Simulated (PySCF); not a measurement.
Isomers of C3H12OSi3.

All values: PBE0/pcSseg-1 (PySCF) at PBE0-D3(BJ)/def2-SVP geometries, gas phase, one conformer each.

**Question.** Rank by HOMO energy, highest first.
A. `[CH2:1]=[CH:2][CH2:3][Si@H:4]([SiH3:5])[O:6][SiH3:7]` with C1–C2–C3–Si4 97°, C2–C3–Si4–Si5 60°, C3–Si4–O6–Si7 75°
B. `[SiH3:1][SiH2:2][O:3][SiH2:4][CH:5]1[CH2:6][CH2:7]1` with Si1–Si2–O3–Si4 180°, Si2–O3–Si4–C5 174°, O3–Si4–C5–C6 -152°
C. `[CH3:1][C:2](=[O:3])[SiH2:4][CH:5]([SiH3:6])[SiH3:7]` with C1–C2–Si4–C5 -163°, C2–Si4–C5–Si6 -50°

**Answer.** C (-7.07 eV), A (-7.21 eV), B (-7.89 eV).

All values together:

```csv
SMILES,μ (D),HOMO (eV),LUMO (eV),lowest IAO charge (e),highest IAO charge (e),lowest Hirshfeld charge (e),highest Hirshfeld charge (e)
C=CC[SiH2]O[SiH2][SiH3],0.79,-7.25,-0.31,-0.865 (O),+1.010 (Si),-0.307 (O),+0.407 (Si)
[SiH3][SiH2]O[SiH2]C1CC1,0.85,-7.89,-0.22,-0.870 (O),+1.006 (Si),-0.308 (O),+0.400 (Si)
C=CC[Si@H]([SiH3])O[SiH3],0.80,-7.21,-0.23,-0.863 (O),+0.886 (Si),-0.309 (O),+0.374 (Si)
CC(=O)[SiH2]C([SiH3])[SiH3],2.68,-7.07,-1.30,-0.936 (C),+0.669 (Si),-0.279 (C),+0.312 (Si)
```

Conformers: `[CH2:1]=[CH:2][CH2:3][SiH2:4][O:5][SiH2:6][SiH3:7]` with C1–C2–C3–Si4 -110°, C2–C3–Si4–O5 58°, C3–Si4–O5–Si6 2°, Si4–O5–Si6–Si7 51°; `[SiH3:1][SiH2:2][O:3][SiH2:4][CH:5]1[CH2:6][CH2:7]1` with Si1–Si2–O3–Si4 180°, Si2–O3–Si4–C5 174°, O3–Si4–C5–C6 -152°; `[CH2:1]=[CH:2][CH2:3][Si@H:4]([SiH3:5])[O:6][SiH3:7]` with C1–C2–C3–Si4 97°, C2–C3–Si4–Si5 60°, C3–Si4–O6–Si7 75°; `[CH3:1][C:2](=[O:3])[SiH2:4][CH:5]([SiH3:6])[SiH3:7]` with C1–C2–Si4–C5 -163°, C2–Si4–C5–Si6 -50°.

Run times: 4 timed runs behind this (PBE0/pcSseg-1 NMR shielding; inputs of 19 atoms) took 30 to 52 s of wall time each, on one thread of Arm Neoverse V2 (where recorded). Some hosts were shared with other jobs, which can slow a run.
